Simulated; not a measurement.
Initial-state core-level shifts of the curium ion Cm+ when its valence configuration changes from [Rn] 5f7 7s2. All-electron calculation, Dirac Kohn-Sham, BLYP, spin-unpolarised, spherical densities, finite nucleus; open shells fill j = l - 1/2 first; Fermi nuclear charge, rms radius 5.8153 fm. Program: a radial shooting solver on a logarithmic mesh with Libxc functionals. Shifts are changes of the shell-averaged eigenvalues in eV (positive: less bound); the change of the density at the nucleus, which sets a Mossbauer isomer shift, is in e/bohr^3, on a base of 8.674e+06.

valence               2s       4p       4f       5p  density at nucleus
5f7 7s1.5 7p0.5   -0.521   -0.520   -0.520   -0.520              -113.6
5f5 6d2 7s2      -10.767  -11.428  -11.508  -10.840              +393.4
5f6 6d1 7s2       -5.080   -5.412   -5.450   -5.193              +184.6
5f7 7s1 7p1       -1.030   -1.029   -1.028   -1.028              -231.6
5f8 7s1           +5.968   +6.225   +6.253   +6.117              -431.6
5f7 6d1 7s1       +1.497   +1.464   +1.463   +1.477              -295.3
5f7.5 7s1.5       +3.122   +3.255   +3.270   +3.188              -230.9
5f7 6d0.5 7s1.5   +0.772   +0.755   +0.754   +0.761              -152.6
5f4 6d2 7s2 7p1  -19.784  -20.748  -20.875  -19.652              +737.3

Time and hardware: 10 timed runs behind this took 0.26 to 0.29 s of wall time each (median 0.28 s), on one thread (processor not recorded).
